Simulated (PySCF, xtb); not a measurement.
C₂H₇O₂, SMILES OCC[OH2+], charge +1. One conformer was computed; it need not be the lowest.

Harmonic wavenumbers (cm⁻¹) from GFN2-xTB in xtb at its own minimum, in rising order: 136, 275, 452, 510, 578, 846, 925, 973, 1020, 1065, 1085, 1110, 1178, 1195, 1209, 1270, 1319, 1330, 1430, 1456, 2002, 2971, 3003, 3024, 3045, 3376, 3532.

Task: What does B3LYP-D3(BJ)/def2-SVP in PySCF give at its own minimum? (An estimate is asked for; the answer gives what the named calculation found.)

Result: 201, 368, 431, 517, 622, 826, 903, 954, 986, 1062, 1090, 1155, 1246, 1263, 1282, 1375, 1434, 1469, 1490, 1518, 2489, 3066, 3107, 3137, 3201, 3719, 3796. Paired by order, the mean absolute difference is 97 cm⁻¹ and the zero-point energies are 57.6 and 61.1 kcal/mol.
